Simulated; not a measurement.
The numbers below are computed, except where a source is named.
Problem. Coulomb parameter of the 4d shell of the technetium ion Tc3+ in the model configuration [Kr] 4d3 5s1, as a second difference U = [E(n + 1) + E(n - 1) - 2 E(n)] / (1)^2 with all orbitals relaxed. "Bare": the charge of the atom changes with n. "Screened": the 5s shell takes up the change at fixed total charge, which measures U(4d,4d) + U(5s,5s) - 2 U(4d,5s). Code: a radial shooting solver on a logarithmic mesh with Libxc functionals. Model: Dirac Kohn-Sham, LDA (Slater exchange, Perdew-Wang correlation), spin-unpolarised, spherical densities, finite nucleus; open shells are shared between the two j in proportion to 2j + 1; Fermi nuclear charge, rms radius 4.4112 fm. Estimate both.

Solution. U(bare) = 13.691 eV, U(screened by 5s) = 1.807 eV.

Time and hardware: 5 timed runs behind this needed 0.14 to 0.15 s of wall time each (median 0.15 s), on one thread (processor not recorded).
